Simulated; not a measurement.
A set of 12 reactions (substitution), with CCSD(T)/CBS values in kJ/mol:

| reaction | ΔE |
| --- | --- |
| `FC(F)(F)[TeH]` + `O[SiH](Cl)Cl` → `FC(F)(F)O[SiH](Cl)Cl` + H₂Te | -16.7 |
| `CCNCN` + H–F → `CCF` + `NCN` | 16.2 |
| `COB(S)OC` + `N[SiH](F)Br` → `CN[SiH](F)Br` + `COB(O)S` | -15.6 |
| `[CH3][InH][CH2]O` + H₂Te → `OC[TeH]` + `[CH3][InH2]` | -6.2 |
| `B[SiH](C)CC` + `[NH2][Al]([F])[Cl]` → `C[NH][Al]([F])[Cl]` + `B[SiH](C)C` | 34.1 |
| `CC(F)(F)C(F)CF` + `[NH2][GeH2][OH]` → `[OH][GeH2][NH]CF` + `CC(F)(F)CF` | -6.7 |
| `CCNCN` + `BO` → `BOCN` + `CCN` | 2.2 |
| `C=CB(S)Cl` + `O[Si](Cl)(Cl)Cl` → `C=CO[Si](Cl)(Cl)Cl` + `SBCl` | 91.0 |
| `BCC[SiH2]C` + `BC(=O)O` → `BC(=O)OC` + `BCC[SiH3]` | 82.4 |
| `CC[NH][SnH3]` + `NCN` → `CCNCN` + `[NH2][SnH3]` | -7.1 |
| `N[CH2][InH2]` + `CBS` → `CBSCN` + `[InH3]` | 1.8 |
| `O[SiH2]CBS` + H₂S → `O[SiH2]CS` + `BS` | 68.6 |

Computed with an electronic-structure code on PBE0-D4/def2-TZVP structures; ΔE is electronic, products minus reactants. CCSD(T)/CBS is the MP2 limit (def2-TZVPP, def2-QZVPP) plus CCSD(T) − MP2 in def2-TZVPP, frozen cores. This one scheme is used for every species. DFT in def2-TZVPP. B3LYP here is the variant with VWN-RPA as its local correlation; programs differ in this. Elements past krypton have def2 core potentials. For Br, Ge, In, Sn, Te outer-core shells are correlated without core-valence functions, which leaves a few kJ/mol of doubt a bond. Scalar relativity is left out up to krypton. Each species was taken in one conformer, which may not be the lowest.

Give the mean, mean absolute and largest difference (level minus CCSD(T)/CBS, kJ/mol) for: PBE-D4, r2SCAN-D4, PBE0-D4, B3LYP-D4, ωB97M-V, B2PLYP, PBE, PBE0, B3LYP, HF/def2-TZVPP, SCS-MP2/def2-TZVPP, HF/def2-QZVPP, HF/CBS(def2), MP2/CBS(def2). (Best estimate.)

The program gave:
```
             level  mean  mean absolute  largest
            PBE-D4  -3.7            5.1    -12.3
         r2SCAN-D4  -3.9            4.8    -13.3
           PBE0-D4  -3.3            3.9    -10.9
          B3LYP-D4  -4.6            5.0    -13.6
           ωB97M-V  -2.9            3.8    -10.9
            B2PLYP  -3.6            4.0    -14.4
               PBE  -4.2            5.9    -16.9
              PBE0  -3.7            4.0    -12.8
             B3LYP  -5.3            6.3    -24.2
     HF/def2-TZVPP  -8.5            9.6    -34.8
SCS-MP2/def2-TZVPP  -1.8            2.1     -6.3
     HF/def2-QZVPP  -8.4            9.6    -34.1
      HF/CBS(def2)  -8.4            9.5    -34.0
     MP2/CBS(def2)   2.6            3.4      8.4
```

The largest T1 diagnostic in the set is 0.019, for `BC(=O)O` (customary mark 0.02).

CCSD(T)/CBS is a level of theory with its own doubt, and the functionals carry their triple-zeta basis error, so these figures describe this set and don't rank the functionals.

Wall-clock times of runs on species here (2 to 16 atoms): PBE-D4/def2-TZVPP single point (44 runs), 0.2 to 17 s each on 2 to 4 threads, plus one NVIDIA H100 GPU for 4 of the runs; r2SCAN-D4/def2-TZVPP single point (44 runs), 0.45 to 16 s each on 2 to 4 threads, plus one NVIDIA H100 GPU for 4 of the runs; CCSD(T)/def2-QZVPP single point (11 runs), 0.75 s to 5.5 min each on 2 threads, plus one NVIDIA H100 GPU for 4 of the runs; PBE0-D4/def2-TZVP vibrational analysis (29 runs), 1.2 s to 4.8 min each on 2 to 4 threads, plus one NVIDIA H100 GPU for one of the runs. They ran on various AMD EPYC, Arm Neoverse and Intel Xeon processors (where recorded). Some hosts and some GPUs were shared, so the times are rough. The program was a development build.
